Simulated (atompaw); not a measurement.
What one change does to a pseudopotential (berkelium (Bk), PAW (atompaw))

berkelium, PAW, made with atompaw 4.2.0.5 (PBE, non-relativistic). Core [Xe] 4f14 5d10, reference 5f9 6s2 6p6 6d0.5 7s1.5 7p0. Waves: 6s (bound): rc 2.05 bohr; 7s (bound): rc 3.00 bohr; 6p (bound): rc 2.75 bohr; 7p (bound, empty): rc 3.00 bohr; 6d (bound): rc 3.00 bohr; 6d channel at 2.3 Ry: rc 3.00 bohr; 5f (bound): rc 1.65 bohr; 5f channel at -0.15 Ry: rc 1.65 bohr. Local part: troulliermartins scheme with l = 4 at 1 Ry, radius 3.00 bohr. Core correction: smooth core density matched at 1.65 bohr. Augmentation charge: sinc compensation charge, radius 2.25 bohr; PAW radius 3.00 bohr; waves and projectors: custom polynom vanderbiltortho.

All-electron outer shells of the reference configuration (PBE, non-relativistic, ld1.x):

```csv
shell,level (eV),outermost node (bohr),outermost maximum (bohr)
5p,-224.40,0.40,0.68
5d,-125.01,0.40,0.72
6s,-36.33,0.81,1.44
6p,-21.24,0.85,1.57
5f,-10.30,0.39,0.86
7s,-2.98,1.91,4.16
6d,-1.95,0.96,2.25
7p,-1.17,2.23,5.34
```

Change: scalar-relativistic.

Cutoffs: the cutoffs (Ry, on a coarse ladder) from which the occupation-weighted sum of valence levels, in a spherical-Bessel basis at the reference potential, stays within 10 and 1 mRy of its value at 400 Ry; they do not see the model core or the augmentation charge, which bear on the density cutoff.

Problem. What does the change do?

Solution. The potential gets softer (80 Ry and 120 Ry → 70 Ry and 110 Ry); neither file shows a bound ghost.

```tsv
quantity	base	changed
cutoff, loose	80 Ry	70 Ry
cutoff, tight	120 Ry	110 Ry
loose cutoff by channel (10 mRy a level)	s 8 Ry, p 8 Ry, d 8 Ry, f 45 Ry	s 10 Ry, p 8 Ry, d 8 Ry, f 45 Ry
bound ghosts	none	none
s: phases at 3.01 bohr within 0.05 rad from the reference energy up to (Ry; the scan ends near 5)	2.5	2.8
p: phases at 3.01 bohr within 0.05 rad from the reference energy up to (Ry; the scan ends near 5)	1.3	3.8
d: phases at 3.01 bohr within 0.05 rad from the reference energy up to (Ry; the scan ends near 5)	to the end of the scan	to the end of the scan
f: phases at 3.01 bohr within 0.05 rad from the reference energy up to (Ry; the scan ends near 5)	to the end of the scan	to the end of the scan
lowest overlap eigenvalue by channel	s 0.64, p 0.76, d 0.88, f 0.99	s 0.44, p 0.75, d 0.89, f 0.99
```

 The cutoffs see the waves, projectors and local potential, not the compensation charge or the core.

Of two timed runs behind this, the shorter took 1 s of wall time and the longer 11 s, on one thread (processor not recorded).
